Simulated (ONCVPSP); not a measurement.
PBE ONCV dataset for Es (Z = 99), scalar-relativistic all-electron reference.

ONCVPSP 4.0.1 was run on this input:

```
# ATOM AND REFERENCE CONFIGURATION
# atsym  z   nc   nv     iexc    psfile
  Es 99.00   13    5        4      upf
#
#   n    l    f
    1    0    2.00
    2    0    2.00
    2    1    6.00
    3    0    2.00
    3    1    6.00
    3    2   10.00
    4    0    2.00
    4    1    6.00
    4    2   10.00
    4    3   14.00
    5    0    2.00
    5    1    6.00
    5    2   10.00
    5    3   11.00
    6    0    2.00
    6    1    6.00
    6    2    1.00
    7    0    1.00
#
# PSEUDOPOTENTIAL AND OPTIMIZATION
# lmax
    3
#
#   l,   rc,      ep,       ncon, nbas, qcut
    0    2.00    0.00    4    8    6.90
    1    2.20    0.00    4    8    5.40
    2    3.85    0.00    4    8    4.80
    3    1.35    0.00    3    7   11.70
#
# LOCAL POTENTIAL
# lloc, lpopt,  rc(5),   dvloc0
    4    1    0.95    0.00
#
# VANDERBILT-KLEINMAN-BYLANDER PROJECTORs
# l, nproj, debl
    0    2    0.90
    1    2    3.60
    2    2    0.40
    3    1    1.40
#
# MODEL CORE CHARGE
# icmod, fcfact, rcfact
    3    3.75    1.40
#
# LOG DERIVATIVE ANALYSIS
# epsh1, epsh2, depsh
   -4.00    5.00    0.02
#
# OUTPUT GRID
# rlmax, drl
    6.00    0.01
#
# TEST CONFIGURATIONS
# ncnf
    4
# nvcnf
#   n    l    f
    5
    5    3   11.00
    6    0    2.00
    6    1    6.00
    6    2    0.00
    7    0    2.00
#
    5
    5    3   11.00
    6    0    2.00
    6    1    6.00
    6    2    0.00
    7    0    1.00
#
    5
    5    3   11.00
    6    0    2.00
    6    1    6.00
    6    2    0.00
    7    0    0.00
#
    5
    5    3   11.00
    6    0    2.00
    6    1    6.00
    6    2    0.50
    7    0    1.50
#
```

Command:

```bash
oncvpsp.x < Es.dat > Es.out
```

Output (shortened: citation, most of the input echo, consistency checks and plot data are left out):

```
ONCVPSP  (Optimized Norm-Conservinng Vanderbilt PSeudopotential)
scalar-relativistic version 4.0.1

#   n    l    f        energy (Ha)
    1    0    2.00    -5.1219765E+03
    2    0    2.00    -9.8559302E+02
    2    1    6.00    -7.9381778E+02
    3    0    2.00    -2.5450723E+02
    3    1    6.00    -2.0223610E+02
    3    2   10.00    -1.6236400E+02
    4    0    2.00    -6.7507815E+01
    4    1    6.00    -5.0511913E+01
    4    2   10.00    -3.5324433E+01
    4    3   14.00    -1.9866873E+01
    5    0    2.00    -1.5423449E+01
    5    1    6.00    -1.0001198E+01
    5    2   10.00    -4.8323227E+00
    5    3   11.00    -1.6661226E-01
    6    0    2.00    -2.1364966E+00
    6    1    6.00    -9.0181295E-01
    6    2    1.00    -2.8131752E-02
    7    0    1.00    -1.5211305E-01

Reference configufation results
  iterations    39
  all-electron total energy (Ha)   -3.38308998D+04

Begin loop to  construct optimized pseudo wave functions
and semi-local pseudopoentials for all angular momenta

Calculating optimized projector #   1

 for l=   0

    Fraction of norm inside rc  0.946628
    Optimizing pswf for qcut=   6.90 a_B^-1,  ecut=  23.78 Ha
    Residual kinetic energy error=  2.83D-07 Ha

    Energy error per electron        Cutoff
         Ha          eV             Ha
         0.01000     0.27211       12.31
         0.00100     0.02721       15.80
         0.00010     0.00272       18.57
         0.00001     0.00027       20.79

Calculating optimized projector #   2

 for l=   0

    Fraction of norm inside rc  0.050199
    Optimizing pswf for qcut=   6.90 a_B^-1,  ecut=  23.78 Ha
    Residual kinetic energy error=  2.51D-07 Ha

    Energy error per electron        Cutoff
         Ha          eV             Ha
         0.01000     0.27211        9.25
         0.00100     0.02721       13.98
         0.00010     0.00272       17.54
         0.00001     0.00027       20.21

   Wellstate for l =  1  n =  9
     eigenvalue =   2.6982
     asymptotic potential =   3.1982
     half-point radius =  4.4467

Calculating optimized projector #   1

 for l=   1

    Fraction of norm inside rc  0.851199
    Optimizing pswf for qcut=   5.39 a_B^-1,  ecut=  14.54 Ha
    Residual kinetic energy error=  1.86D-05 Ha

    Energy error per electron        Cutoff
         Ha          eV             Ha
         0.01000     0.27211        4.61
         0.00100     0.02721        9.21
         0.00010     0.00272       12.71
         0.00001     0.00027       20.39

Calculating optimized projector #   2

 for l=   1

    Fraction of norm inside rc  0.120301
    Optimizing pswf for qcut=   5.39 a_B^-1,  ecut=  14.54 Ha
    Residual kinetic energy error=  2.91D-04 Ha

    Energy error per electron        Cutoff
         Ha          eV             Ha
         0.01000     0.27211        5.96
         0.00100     0.02721       12.37
         0.00010     0.00272       23.19
         0.00001     0.00027       53.03

   Wellstate for l =  2  n =  7
     eigenvalue =   0.3719
     asymptotic potential =   0.8719
     half-point radius =  6.1443

Calculating optimized projector #   1

 for l=   2

    Fraction of norm inside rc  0.530263
    Optimizing pswf for qcut=   4.81 a_B^-1,  ecut=  11.54 Ha
    Residual kinetic energy error=  4.01D-09 Ha

    Energy error per electron        Cutoff
         Ha          eV             Ha
         0.01000     0.27211        3.61
         0.00100     0.02721        5.30
         0.00010     0.00272        6.75
         0.00001     0.00027        8.03

Calculating optimized projector #   2

 for l=   2

    Fraction of norm inside rc  0.313835
    Optimizing pswf for qcut=   4.81 a_B^-1,  ecut=  11.54 Ha
    Residual kinetic energy error=  2.27D-09 Ha

    Energy error per electron        Cutoff
         Ha          eV             Ha
         0.01000     0.27211        4.40
         0.00100     0.02721        6.07
         0.00010     0.00272        7.57
         0.00001     0.00027        8.73

Calculating optimized projector #   1

 for l=   3

    Fraction of norm inside rc  0.719997
    Optimizing pswf for qcut=  11.69 a_B^-1,  ecut=  68.36 Ha
    Residual kinetic energy error=  1.07D-05 Ha

    Energy error per electron        Cutoff
         Ha          eV             Ha
         0.01000     0.27211       48.44
         0.00100     0.02721       56.33
         0.00010     0.00272       62.42
         0.00001     0.00027       70.80

Construct Vanderbilt / Kleinmman-Bylander projectors

B matrix Hermiticity error, ll=   0
   1   2    2.2043E-04

  Orthonormal projector coefficients  1.6179E+01  1.5405E+00

B matrix Hermiticity error, ll=   1
   1   2    3.8538E-04

  Orthonormal projector coefficients  1.3319E+01  1.3640E+00

B matrix Hermiticity error, ll=   2
   1   2    1.8278E-05

  Orthonormal projector coefficients -1.0401E+01  2.5452E+00

Model core correction analysis
  based on d2Exc/dn_idn_j

d2excae - all-electron derivatives

   -1.508938D-02   -1.443456D-02   -1.054330D-02   -2.414969D-03
   -1.897513D-03
   -1.443443D-02   -2.148025D-02   -1.658910D-02   -2.442018D-03
   -1.177191D-03
   -1.054314D-02   -1.658904D-02   -1.921332D-02   -5.911205D-03
   -3.429312D-03
   -2.414796D-03   -2.441934D-03   -5.910899D-03   -1.712707D-02
   -1.994986D-02
   -1.897101D-03   -1.176879D-03   -3.427870D-03   -1.995147D-02
   -2.702783D-02

d2excps - pseudofunction derivatives with no core correction

   -2.591577D-02   -2.144210D-02   -1.424401D-02   -2.607204D-03
   -2.387684D-03
   -2.144211D-02   -2.309921D-02   -1.760841D-02   -2.672837D-03
   -1.301234D-03
   -1.424395D-02   -1.760842D-02   -1.890088D-02   -5.954438D-03
   -3.553938D-03
   -2.607033D-03   -2.672759D-03   -5.954137D-03   -1.722162D-02
   -2.001733D-02
   -2.387292D-03   -1.300929D-03   -3.552497D-03   -2.001895D-02
   -2.704146D-02

rms 2nd derivative error    3.151868E-03

rmatch, rhocmatch    0.9210   19.1815

Teter function model core charge with specified parameters

d2excps - pseudofunction derivatives with core correction

   -1.795238D-02   -1.626088D-02   -1.192942D-02   -2.521743D-03
   -2.025731D-03
   -1.626081D-02   -1.898867D-02   -1.554751D-02   -2.579308D-03
   -1.060607D-03
   -1.192929D-02   -1.554745D-02   -1.782336D-02   -5.900917D-03
   -3.447424D-03
   -2.521570D-03   -2.579223D-03   -5.900603D-03   -1.721616D-02
   -2.001022D-02
   -2.025322D-03   -1.060292D-03   -3.445985D-03   -2.001184D-02
   -2.701926D-02

rms 2nd derivative error    1.079948E-03

Pseudoatom total energy -144.105045

Diagnostic tests using Vanderbilt-Kleinman-Bylander pseudopotentials
  1 or more projectors used as specified by nproj input data

   l    rcore       rmatch      e in        delta e   norm test  slope test

   0   2.0043948   2.0652525  -2.1364966   0.0000026   1.0002003   1.0001934
   0   2.0043948   2.0652525  -0.1521131   0.0000022   1.0000345   1.0000276

   1   2.2057229   2.2726934  -0.9018130  -0.0000025   1.0000249   1.0000292
   1   2.2057229   2.2726934   2.6981871   0.0000493   1.0001665   1.0001665

   2   3.8704471   3.9879623  -0.0281318   0.0000001   1.0000181   1.0000180
   2   3.8704471   3.9879623   0.3718682   0.0000010   1.0000868   1.0000868

   3   1.3505682   1.3915744  -0.1666123  -0.0000535   0.9999958   0.9999175

 Testing for bound ghosts
   n   l    E NL Schr. Eq   E Basis Diag.   E Cutoff

       0                       -9.556538     65.86  WARNING - GHOST(-)
   1   0       -2.136494       -2.136484     65.86
   2   0       -0.152111       -0.109348     65.86

   2   1       -0.901815       -0.901804     62.41

       2                      -12.225204     22.96  WARNING - GHOST(-)
   3   2       -0.028132       -0.026206     22.96

   4   3       -0.166666       -0.162819    118.46

 Testing for highly-localized positive-energy ghosts
       l    <radius>/rc     E Basis Diag.   E Cutoff

       1        0.248101        0.309948     62.41  WARNING - GHOST(+)

Test configuration 0

   n   l     f        eae           eps        diff
   1   0  2.0000-5121.97654348
   2   0  2.0000 -985.59301633
   2   1  6.0000 -793.81777875
   3   0  2.0000 -254.50722620
   3   1  6.0000 -202.23610074
   3   2 10.0000 -162.36400219
   4   0  2.0000  -67.50781524
   4   1  6.0000  -50.51191297
   4   2 10.0000  -35.32443274
   4   3 14.0000  -19.86687329
   5   0  2.0000  -15.42344940
   5   1  6.0000  -10.00119840
   5   2 10.0000   -4.83232272
   5   3 11.0000   -0.16661226   -0.16666574   -5.35D-05
   6   0  2.0000   -2.13649655   -2.13649394    2.62D-06
   6   1  6.0000   -0.90181295   -0.90181547   -2.52D-06
   6   2  1.0000   -0.02813175   -0.02813169    5.87D-08
   7   0  1.0000   -0.15211305   -0.15211088    2.17D-06

    Total energies and differences
      AE_ref= -3.38308998D+04  AE_tst= -3.38308998D+04  dif=  0.00D+00
      PS_ref= -1.44105045D+02  PS_tst= -1.44105045D+02  dif= -8.53D-14
      PSP excitation error=  8.53D-14

Test configuration 1

   n   l     f        eae           eps        diff
   1   0  2.0000-5121.97361717
   2   0  2.0000 -985.59135241
   2   1  6.0000 -793.81612780
   3   0  2.0000 -254.50536421
   3   1  6.0000 -202.23423365
   3   2 10.0000 -162.36223196
   4   0  2.0000  -67.50596161
   4   1  6.0000  -50.51009204
   4   2 10.0000  -35.32264959
   4   3 14.0000  -19.86505281
   5   0  2.0000  -15.42192796
   5   1  6.0000   -9.99986697
   5   2 10.0000   -4.83148706
   5   3 11.0000   -0.16644394   -0.16578832    6.56D-04
   6   0  2.0000   -2.13750386   -2.13694182    5.62D-04
   6   1  6.0000   -0.90136860   -0.90129980    6.88D-05
   7   0  2.0000   -0.14731087   -0.14731128   -4.15D-07

    Total energies and differences
      AE_ref= -3.38308998D+04  AE_tst= -3.38310237D+04  dif= -1.24D-01
      PS_ref= -1.44105045D+02  PS_tst= -1.44229108D+02  dif= -1.24D-01
      PSP excitation error=  1.13D-04

Test configuration 2

   n   l     f        eae           eps        diff
   1   0  2.0000-5122.22116131
   2   0  2.0000 -985.83797903
   2   1  6.0000 -794.06276565
   3   0  2.0000 -254.75119408
   3   1  6.0000 -202.48005763
   3   2 10.0000 -162.60807591
   4   0  2.0000  -67.75191116
   4   1  6.0000  -50.75606012
   4   2 10.0000  -35.56860915
   4   3 14.0000  -20.11092834
   5   0  2.0000  -15.66798689
   5   1  6.0000  -10.24613026
   5   2 10.0000   -5.07811278
   5   3 11.0000   -0.41365368   -0.41298203    6.72D-04
   6   0  2.0000   -2.38642597   -2.38566390    7.62D-04
   6   1  6.0000   -1.14971590   -1.14943468    2.81D-04
   7   0  1.0000   -0.34764370   -0.34760654    3.72D-05

    Total energies and differences
      AE_ref= -3.38308998D+04  AE_tst= -3.38307789D+04  dif=  1.21D-01
      PS_ref= -1.44105045D+02  PS_tst= -1.43984043D+02  dif=  1.21D-01
      PSP excitation error= -5.82D-05

Test configuration 3

psatom: WARNING lschvkbb convergence error n,l,iter=   3   2   3
ea(ii),et,emin,emax -2.813169E-02 -3.094486E-02 -3.094486E-02 -3.094486E-02
run_config: WARNING for fully non-local PS atom, stg. 1
 WARNING no output for configuration 4

Test configuration 4

   n   l     f        eae           eps        diff
   1   0  2.0000-5121.97458245
   2   0  2.0000 -985.59168251
   2   1  6.0000 -793.81645111
   3   0  2.0000 -254.50580136
   3   1  6.0000 -202.23467347
   3   2 10.0000 -162.36262229
   4   0  2.0000  -67.50639412
   4   1  6.0000  -50.51050787
   4   2 10.0000  -35.32304630
   4   3 14.0000  -19.86546913
   5   0  2.0000  -15.42219188
   5   1  6.0000  -10.00003319
   5   2 10.0000   -4.83139936
   5   3 11.0000   -0.16601720   -0.16569376    3.23D-04
   6   0  2.0000   -2.13647102   -2.13616467    3.06D-04
   6   1  6.0000   -0.90108259   -0.90102177    6.08D-05
   6   2  0.5000   -0.02538104   -0.02540796   -2.69D-05
   7   0  1.5000   -0.14947179   -0.14945446    1.73D-05

    Total energies and differences
      AE_ref= -3.38308998D+04  AE_tst= -3.38309617D+04  dif= -6.19D-02
      PS_ref= -1.44105045D+02  PS_tst= -1.44167051D+02  dif= -6.20D-02
      PSP excitation error=  6.75D-05
```

Note: ghosts flagged at negative energy: s at -260.0 eV, d at -332.7 eV; GHOST(+) flagged for p at 8.4 eV. A true bound ghost makes a file unfit for plane-wave use.

The run took about 8.1 s on one core of a shared server CPU.
